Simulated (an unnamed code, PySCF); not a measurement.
Al2(mu-F)2(Me)4 (C4H12Al2F2), SMILES [CH3][Al]([CH3])[F].[CH3][Al]([CH3])[F] (of the two monomers; the molecule is their bridged dimer), neutral, multiplicity 1. Atoms are numbered in the order given.

```xyz
20

Al     0.0000     0.0000     1.4207
Al     0.0000     0.0000    -1.4207
F     -1.1879     0.0000     0.0000
C      0.0000     1.7520     2.2629
H      0.8852     1.8934     2.9053
H      0.0000     2.5655     1.5194
H     -0.8852     1.8934     2.9053
C      0.0000    -1.7520     2.2629
H      0.8852    -1.8934     2.9053
H     -0.8852    -1.8934     2.9053
H      0.0000    -2.5655     1.5194
F      1.1879     0.0000     0.0000
C      0.0000     1.7520    -2.2629
H      0.8852     1.8934    -2.9053
H     -0.8852     1.8934    -2.9053
H      0.0000     2.5655    -1.5194
C      0.0000    -1.7520    -2.2629
H      0.8852    -1.8934    -2.9053
H      0.0000    -2.5655    -1.5194
H     -0.8852    -1.8934    -2.9053
```
Charge 0, spin multiplicity 1.

The structure is a stationary point at PBE0-D3(BJ)/def2-SVP. The isomer is the one that the SMILES or the coordinates give; other isomers of the formula were not compared.

Vertical ionisation energy (IE) and electron affinity (EA) in eV. Rows of orbital energies are one-electron estimates. Where ΔSCF, EOM or ADC give a negative EA the extra electron is unbound and the value depends on the basis.

```
level                                                                  IE     EA
-------------------------------------------------------------------  ----  -----
−ε(HOMO), −ε(LUMO), ωB97X/def2-SVP (PySCF)                              ?      ?
ΔSCF, PBE0/def2-SVPD (unnamed code), final states of multiplicity 2 and 2  9.37  -0.74
```

Task: Some entries are withheld; supply them. (An estimate is asked for; the answer gives what the named calculation found.)

Result: 
- −ε(HOMO), −ε(LUMO), ωB97X/def2-SVP (PySCF), IE: 10.13
- −ε(HOMO), −ε(LUMO), ωB97X/def2-SVP (PySCF), EA: -2.70

Task: What vertical singlet–triplet gap does ΔSCF give with PBE0/def2-SVPD (unnamed code)? (An estimate is asked for; the answer gives what the named calculation found.)

Result: 6.57 eV (triplet above singlet where positive).
